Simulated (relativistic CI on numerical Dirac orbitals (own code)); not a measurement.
## Charge states of neptunium

Computed by Dirac-Coulomb-Breit CI, orbitals from a KLI potential per configuration, model QED, valence Slater integrals scaled by 0.9 (own radial code, finite nucleus).

Each species is treated in one configuration, given outside its closed core. Radial values are for the open shell of highest l, unscaled and averaged over j; ζ includes the Breit term. Labels give the leading LS character, summed over repeated terms.

```tsv
Ion	Configuration	Its lowest level	LS weight (%)	Next level	E (cm⁻¹)	⟨r⟩ (bohr)	⟨r²⟩ (bohr²)	g_J	g√(J(J+1))
Np74+	3d	2D_3/2	100	2D_5/2	1.8056e+06	0.125	0.01807	0.777	1.51
Np75+	3s2 3p6	1S_0	100						0.00
Np76+	3s2 3p5	2P°_3/2	100	2P°_1/2	8.7116e+06	0.1373	0.02199	1.311	2.54
Np77+	3s2 3p4	?	?	?	?	?	?	?	?
Np78+	3s2 3p3	J = 3/2 (mixed)	49	4S°_3/2	8.7087e+06	0.1362	0.02165	1.318	2.55
Np79+	3s2 3p2	3P_0	68	3P_1	8.8035e+06	0.1357	0.02148		0.00
Np80+	3s2 3p	2P°_1/2	100	2P°_3/2	9.0219e+06	0.1352	0.02131	0.633	0.55
Np81+	3s2	1S_0	100						0.00
Np82+	3s	2S_1/2	100			0.1339	0.02061	1.969	1.70
Np83+	2s2 2p6	1S_0	100						0.00
Np84+	2s2 2p5	2P°_3/2	100	2P°_1/2	3.3319e+07	0.05062	0.003168	1.276	2.47
Np85+	2s2 2p4	3P_2	67	1S_0	660180	0.05035	0.003134	1.278	3.13
Np86+	2s2 2p3	J = 3/2 (mixed)	50	4S°_3/2	3.3614e+07	0.0501	0.003101	1.281	2.48
Np87+	2s2 2p2	3P_0	67	3P_1	3.3984e+07	0.04984	0.003068		0.00
Np88+	2s2 2p	2P°_1/2	100	2P°_3/2	3.4851e+07	0.04959	0.003037	0.579	0.50
Np89+	2s2	1S_0	100						0.00
Np90+	2s	2S_1/2	100			0.05343	0.00344	1.914	1.66
Np91+	1s2	1S_0	100						0.00
```

(1) Fill in the row of Np77+.

Answers

(1) Its lowest level 3P_2; LS weight (%) 67; Next level 1S_0; E (cm⁻¹) 207920; ⟨r⟩ (bohr) 0.1368; ⟨r²⟩ (bohr²) 0.02182; g_J 1.315; g√(J(J+1)) 3.22.

Time and hardware: 18 timed runs behind this took 0.02 to 0.04 s of wall time each (median 0.02 s), on one thread (processor not recorded).
